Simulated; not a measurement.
Gas-phase electronic energies from the program, PBE0-D4/def2-TZVP geometries. CBS: MP2 limit from def2 TZ/QZ plus the TZ coupled-cluster correction, frozen cores. This one scheme is used for every species.

`CB(C)C` + H₂ → `CBC` + CH₄  (hydrogenolysis of a B–C bond)

`CB(C)C`:

```xyz
13

C    -0.182   -1.530    0.305
B     0.015    0.001    0.027
C     1.068    0.465   -1.038
C    -0.866    1.067    0.767
H    -0.631   -1.769    1.272
H     0.734   -2.114    0.176
H    -0.875   -1.901   -0.465
H     0.816    1.405   -1.536
H     1.321   -0.290   -1.787
H     1.995    0.663   -0.477
H    -1.160    0.780    1.780
H    -1.801    1.148    0.193
H    -0.435    2.072    0.783
```

H₂:

```xyz
2

H    -0.256   -0.108    0.249
H     0.256    0.108   -0.249
```

`CBC`:

Cartesian coordinates in Å:
```
C -0.215 -0.881 -1.043
B 0.554 0.092 -0.100
C -0.109 0.826 1.103
H 0.075 -1.894 -0.721
H 0.095 -0.815 -2.089
H -1.304 -0.827 -0.974
H 1.723 0.288 -0.314
H 0.547 0.934 1.970
H -1.075 0.422 1.415
H -0.293 1.855 0.753
```

CH₄:

Z-matrix (Å, degrees):
```
C
H 1 1.090
H 1 1.090 2 109.5
H 1 1.090 2 109.5 3 -120.0
H 1 1.090 2 109.5 3 120.0
```

```tsv
species	CCSD(T)/CBS(def2) energy (Eh)
`CB(C)C`	-144.39267
H₂	-1.17544
`CBC`	-105.11307
CH₄	-40.46206
```

Work out ΔE.

ΔE = (-105.11307) + (-40.46206) − (-144.39267) − (-1.17544) = -0.00702 Eh = -0.19 eV.

Largest T1 diagnostic among the species: 0.009.

Leaving LDA and LC-ωPBE aside and taking each functional with its dispersion term where it has one, the values, not all of them listed here, spread over 0.15 eV, from BHLYP-D4 to revPBE-D4. LDA lies +0.11 eV from PBE without D4. The D4 term adds +0.09 eV with B3LYP and +0.05 eV with PBE0; it sums over pairs of atoms, weighted by their polarisabilities, and B3LYP, whose exchange is more repulsive, gets the larger term. At CCSD(T), def2-SVP lies −0.06 eV from the extrapolated value and def2-TZVPP −0.02 eV.

B3LYP here is the variant with VWN-RPA as its local correlation; programs differ in this.

Wall times of runs on species here (2 to 13 atoms): revPBE-D4/def2-TZVPP single point (4 runs), 0.1 to 2.7 s each on 2 to 4 threads; PBE0-D4/def2-TZVPP single point (4 runs), 0.05 to 3 s each on 2 to 4 threads; BHLYP-D4/def2-TZVPP single point (4 runs), 0.1 to 3.6 s each on 2 to 4 threads; LC-wPBE/def2-TZVPP single point, 1.8 s on 4 threads; PBE0-D4/def2-TZVP relaxation (4 runs), 0.15 to 31 s each on 2 to 4 threads; PBE0-D4/def2-TZVP vibrational analysis (4 runs), 0.15 to 88 s each on 2 to 4 threads. The processor was Intel Xeon 6975P-C (where recorded). Some hosts were shared with other jobs. The program was a development build.
